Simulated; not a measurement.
Reaction (ligand exchange at a Zn–C bond): `[CH3][Zn][CH2][AlH2]` + `[SiH3]N[SiH3]` → `[CH3][Zn][N]([SiH3])[SiH3]` + `[CH3][AlH2]`

Computed with an electronic-structure code on PBE0-D4/def2-TZVP structures; ΔE is electronic, products minus reactants. CCSD(T)/CBS adds triple-zeta CCSD(T) − MP2 to the extrapolated MP2 energy (def2 sets, frozen cores). This one scheme is used for every species. Functionals use def2-TZVPP. B3LYP here is the variant with VWN-RPA as its local correlation; programs differ in this. Scalar relativity is left out up to krypton. Each species was taken in one conformer, which may not be the lowest.

| level | ΔE (kJ/mol) |
| --- | --- |
| B3LYP | -36.2 |
| LC-ωPBE | -37.4 |
| CCSD/def2-SVP | -49.4 |
| MP2/def2-QZVPP | -43.5 |

(1) What does CCSD(T)/CBS give? (Estimate.)

Largest T1 diagnostic among the species: 0.014.

## Answers

(1) The calculation gave: -42.9 kJ/mol. The listed levels differ from it by 6.7, 5.5, -6.5, -0.6 kJ/mol.

From BLYP to BHLYP (50 % exact exchange), in def2-TZVPP and without D4, ΔE moves by −5.5 kJ/mol. The D4 term adds −5.8 kJ/mol with B3LYP and −3.3 kJ/mol with PBE0; it sums over pairs of atoms, weighted by their polarisabilities, and B3LYP, whose exchange is more repulsive, gets the larger term.

CCSD(T)/CBS has its own doubt, a few kJ/mol, so smaller differences from it don't rank the levels.

Wall-clock times of runs on species here (7 to 10 atoms): CCSD(T)/def2-SVP single point (2 runs), 0.55 to 3.7 s each on 2 threads; CCSD(T)/def2-QZVPP single point (2 runs), 17 s to 6.2 min each on 2 threads, plus one NVIDIA H100 GPU for one of the runs. The processor wasn't recorded. Some GPUs were shared with other jobs. The program was a development build.
